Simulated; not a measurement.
# Nudged elastic band run: CH4O2SSi

The input (input.yaml):

```yaml
crystal:
  periodic: [false, false, false]
  atoms:
    - { symbol: O, position_ang: [-2.056564, 0.264583, -0.366381] }
    - { symbol: C, position_ang: [-0.976011, 0.847332, -0.518878] }
    - { symbol: Si, position_ang: [0.640353, -0.208882, -0.363326] }
    - { symbol: O, position_ang: [0.01295, -1.781731, -0.167149] }
    - { symbol: S, position_ang: [1.855446, 0.54717, 1.326133] }
    - { symbol: H, position_ang: [-0.945733, 1.932294, -0.70677] }
    - { symbol: H, position_ang: [1.553873, -0.13074, -1.532608] }
    - { symbol: H, position_ang: [-0.94345, -1.900961, -0.029783] }
    - { symbol: H, position_ang: [0.947735, 0.384534, 2.341762] }
basis:
  gaussian: { orbitals: "6-31G" }
hamiltonian:
  xc: cam_b3lyp
  dispersion: d4
neb:
  order_check: false
  images: 5
  f_tol: 0.05
  max_iterations: 60
  initial_path: idpp
  max_displacement: 0.5
  optimiser: lbfgs
  final_atoms:
    - { symbol: O, position_ang: [-1.1117356, 1.70986195, 0.60310892] }
    - { symbol: C, position_ang: [-0.90122773, 0.98150594, -0.37107037] }
    - { symbol: Si, position_ang: [0.57187011, -0.28798301, -0.38699169] }
    - { symbol: O, position_ang: [-0.029762, -1.85498118, -0.69802329] }
    - { symbol: S, position_ang: [1.48739446, -0.0095435, 1.60289251] }
    - { symbol: H, position_ang: [-1.56449455, 1.03173056, -1.25126601] }
    - { symbol: H, position_ang: [1.51749846, -0.02639285, -1.50239959] }
    - { symbol: H, position_ang: [-0.40550137, -2.46697087, -0.0498614] }
    - { symbol: H, position_ang: [0.52455721, 0.87637195, 2.03661092] }
```

Command:

```bash
$ dft run input.yaml --threads 1 --pin off --max-ram 2048MiB --backend cpu --events-out ev --progress --plain --runs-dir out
```

Output, in part (warnings, iteration lines, the closing report on the highest movable image, with atoms numbered from 0):

```
NEB end point (image 0): max|allowed force component| = 9.534e-3 eV/Å (the criterion of neb.relax_end_points is 1.000e-2)
NEB end point (image 6): max|allowed force component| = 6.229e-3 eV/Å (the criterion of neb.relax_end_points is 1.000e-2)
NEB iter   1: max|band force component| = 1.293e0 eV/Å  barrier→ = 0.1458 eV  barrier← = 0.1797 eV  Δτ_max = 0.0203 Å  (208 SCF iters)
NEB iter   2: max|band force component| = 9.681e-1 eV/Å  barrier→ = 0.1076 eV  barrier← = 0.1416 eV  Δτ_max = 0.0189 Å  (166 SCF iters)
NEB iter   3: max|band force component| = 4.393e-1 eV/Å  barrier→ = 0.0777 eV  barrier← = 0.1117 eV  CI = image 3  Δτ_max = 0.0077 Å  (170 SCF iters)
NEB iter   4: max|band force component| = 3.666e-1 eV/Å  barrier→ = 0.0717 eV  barrier← = 0.1057 eV  CI = image 3  Δτ_max = 0.0073 Å  (171 SCF iters)
NEB iter   5: max|band force component| = 2.597e-1 eV/Å  barrier→ = 0.0671 eV  barrier← = 0.1010 eV  CI = image 3  Δτ_max = 0.0143 Å  (147 SCF iters)
NEB iter   6: max|band force component| = 1.934e-1 eV/Å  barrier→ = 0.0620 eV  barrier← = 0.0959 eV  CI = image 3  Δτ_max = 0.0145 Å  (151 SCF iters)
NEB iter   7: max|band force component| = 5.200e-1 eV/Å  barrier→ = 0.0617 eV  barrier← = 0.0957 eV  CI = image 3  Δτ_max = 0.0088 Å  (169 SCF iters)
NEB iter   8: max|band force component| = 3.057e-1 eV/Å  barrier→ = 0.0592 eV  barrier← = 0.0931 eV  CI = image 3  Δτ_max = 0.0029 Å  (165 SCF iters)
NEB iter   9: max|band force component| = 8.378e-2 eV/Å  barrier→ = 0.0575 eV  barrier← = 0.0914 eV  CI = image 3  Δτ_max = 0.0009 Å  (141 SCF iters)
NEB iter  10: max|band force component| = 7.445e-2 eV/Å  barrier→ = 0.0571 eV  barrier← = 0.0910 eV  CI = image 3  Δτ_max = 0.0057 Å  (140 SCF iters)
NEB iter  11: max|band force component| = 1.116e-1 eV/Å  barrier→ = 0.0555 eV  barrier← = 0.0894 eV  CI = image 3  Δτ_max = 0.0020 Å  (147 SCF iters)
NEB iter  12: max|band force component| = 1.139e-1 eV/Å  barrier→ = 0.0552 eV  barrier← = 0.0891 eV  CI = image 3  Δτ_max = 0.0018 Å  (140 SCF iters)
NEB iter  13: max|band force component| = 1.113e-1 eV/Å  barrier→ = 0.0549 eV  barrier← = 0.0889 eV  CI = image 3  Δτ_max = 0.0006 Å  (141 SCF iters)
NEB iter  14: max|band force component| = 6.158e-2 eV/Å  barrier→ = 0.0547 eV  barrier← = 0.0887 eV  CI = image 3  Δτ_max = 0.0055 Å  (130 SCF iters)
NEB iter  15: max|band force component| = 1.278e-1 eV/Å  barrier→ = 0.0537 eV  barrier← = 0.0877 eV  CI = image 3  Δτ_max = 0.0019 Å  (146 SCF iters)
NEB iter  16: max|band force component| = 1.295e-1 eV/Å  barrier→ = 0.0536 eV  barrier← = 0.0875 eV  CI = image 3  Δτ_max = 0.0022 Å  (141 SCF iters)
NEB iter  17: max|band force component| = 1.596e-1 eV/Å  barrier→ = 0.0534 eV  barrier← = 0.0874 eV  CI = image 3  Δτ_max = 0.0024 Å  (145 SCF iters)
NEB iter  18: max|band force component| = 1.637e-1 eV/Å  barrier→ = 0.0533 eV  barrier← = 0.0872 eV  CI = image 3  Δτ_max = 0.0027 Å  (144 SCF iters)
NEB iter  19: max|band force component| = 1.985e-1 eV/Å  barrier→ = 0.0532 eV  barrier← = 0.0871 eV  CI = image 3  Δτ_max = 0.0030 Å  (144 SCF iters)
NEB iter  20: max|band force component| = 2.075e-1 eV/Å  barrier→ = 0.0531 eV  barrier← = 0.0870 eV  CI = image 3  Δτ_max = 0.0033 Å  (141 SCF iters)
NEB iter  21: max|band force component| = 2.472e-1 eV/Å  barrier→ = 0.0530 eV  barrier← = 0.0869 eV  CI = image 3  Δτ_max = 0.0038 Å  (142 SCF iters)
NEB iter  22: max|band force component| = 2.628e-1 eV/Å  barrier→ = 0.0529 eV  barrier← = 0.0868 eV  CI = image 3  Δτ_max = 0.0042 Å  (142 SCF iters)
NEB iter  23: max|band force component| = 3.083e-1 eV/Å  barrier→ = 0.0528 eV  barrier← = 0.0868 eV  CI = image 3  Δτ_max = 0.0047 Å  (155 SCF iters)
NEB iter  24: max|band force component| = 3.322e-1 eV/Å  barrier→ = 0.0528 eV  barrier← = 0.0867 eV  CI = image 3  Δτ_max = 0.0024 Å  (154 SCF iters)
NEB iter  25: max|band force component| = 4.450e-2 eV/Å  barrier→ = 0.0523 eV  barrier← = 0.0863 eV  CI = image 3  Δτ_max = 0.1330 Å  (136 SCF iters)
NEB iter  26: max|band force component| = 3.027e-1 eV/Å  barrier→ = 0.0505 eV  barrier← = 0.0845 eV  CI = image 3  Δτ_max = 0.0673 Å  (35 SCF iters)
NEB iter  27: max|band force component| = 1.914e-1 eV/Å  barrier→ = 0.0427 eV  barrier← = 0.0766 eV  CI = image 3  Δτ_max = 0.0668 Å  (179 SCF iters)
NEB iter  28: max|band force component| = 9.163e-1 eV/Å  barrier→ = 0.0661 eV  barrier← = 0.1001 eV  CI = image 2  Δτ_max = 0.0339 Å  (171 SCF iters)
NEB iter  29: max|band force component| = 4.292e-1 eV/Å  barrier→ = 0.0487 eV  barrier← = 0.0826 eV  CI = image 2  Δτ_max = 0.0350 Å  (176 SCF iters)
NEB iter  30: max|band force component| = 7.419e-2 eV/Å  barrier→ = 0.0401 eV  barrier← = 0.0741 eV  CI = image 3  Δτ_max = 0.0259 Å  (171 SCF iters)
NEB iter  31: max|band force component| = 4.298e-2 eV/Å  barrier→ = 0.0404 eV  barrier← = 0.0743 eV  CI = image 3  Δτ_max = 0.0000 Å  (324 SCF iters)
Total energy: -23903.81625248 eV, -878.4490446902 hartree
Atom 0 at    -1.797870     0.843658     0.511702 Å, force     0.003029     0.006012     0.008061 eV/Å
Atom 1 at    -0.890340     1.069596    -0.295907 Å, force    -0.009486    -0.006590     0.003870 eV/Å
Atom 2 at     0.604010    -0.154655    -0.426851 Å, force     0.002329    -0.005509    -0.020364 eV/Å
Atom 3 at     0.031621    -1.686894    -0.909563 Å, force    -0.006917     0.029142     0.032835 eV/Å
Atom 4 at     1.584321    -0.080486     1.562394 Å, force    -0.001212    -0.012100     0.004014 eV/Å
Atom 5 at    -0.929889     1.966426    -0.938651 Å, force     0.004147    -0.002880    -0.009382 eV/Å
Atom 6 at     1.621488     0.227740    -1.436387 Å, force     0.000672     0.002786     0.000480 eV/Å
Atom 7 at    -0.585513    -2.245568    -0.415778 Å, force     0.008441    -0.016806    -0.018478 eV/Å
Atom 8 at     0.450772     0.013783     2.332040 Å, force    -0.001002     0.005942    -0.001036 eV/Å
Dipole moment:    -0.176830     0.145851    -0.191355 e Å
```

The run converged. The band force fell under the threshold earlier too, but the program's further tests of the path sent the band on. Another band between the same ends (5 images) ends at a top of the same energy, where a vibrational analysis finds 1 clearly imaginary mode. Limits of this set-up: no polarisation functions.

Final band (atoms are numbered from 1 in the order of the input):

```tsv
image	path coordinate (Å)	energy (eV)	dihedral H6–C2–Si3–O4 (°)
0	0.00	0.000	-177
1	0.52	0.016	-160
2	1.05	0.037	-140
3	1.57	0.040	-118
4	2.08	0.020	-97
5	2.60	-0.016	-75
6	3.12	-0.034	-55
```

The run took 9.7 min on 1 CPU thread of a shared host.
